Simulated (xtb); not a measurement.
xtb input:

```bash
xtb mol.xyz --gfn 1 --sp --chrg 0 --uhf 1
```
mol.xyz:
```
5

F      1.38852708     1.07823850     0.16063727
C      0.64654458    -0.03593741     0.05689509
C     -0.66035754     0.02163958    -0.05861195
F     -1.51423375    -0.96205630    -0.16806563
H      1.21423778    -0.95985283     0.07715640
```

Q: Predict the final energy.

A: -14.90618 Eh (GFN1-xTB).
